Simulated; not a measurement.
Species: C8H6Se, SMILES `c1ccc2[se]ccc2c1` (charge 0, multiplicity 1).

Give a relaxed geometry from PBE0-D3(BJ)/def2-SVP.

the end point of this relaxation (outside a Z-matrix the atoms follow the SMILES, hydrogens last).
Z-matrix (Å, degrees):
```
C
C 1 1.4061
C 2 1.3861 1 119.95
H 3 1.0923 2 119.80 1 -180.00
H 2 1.0929 3 120.53 4 0.00
C 3 1.4041 4 119.58 2 180.00
C 6 1.3888 3 120.70 4 -180.00
H 7 1.0923 6 120.48 3 180.00
H 6 1.0925 7 119.53 8 0.00
C 7 1.3971 8 120.88 6 180.00
C 1 1.4405 2 127.73 5 0.00
C 11 1.3565 1 114.89 2 -180.00
H 12 1.0899 11 126.79 1 180.00
H 11 1.0921 12 122.77 13 0.00
Se 12 1.8686 13 120.09 11 -180.00
```
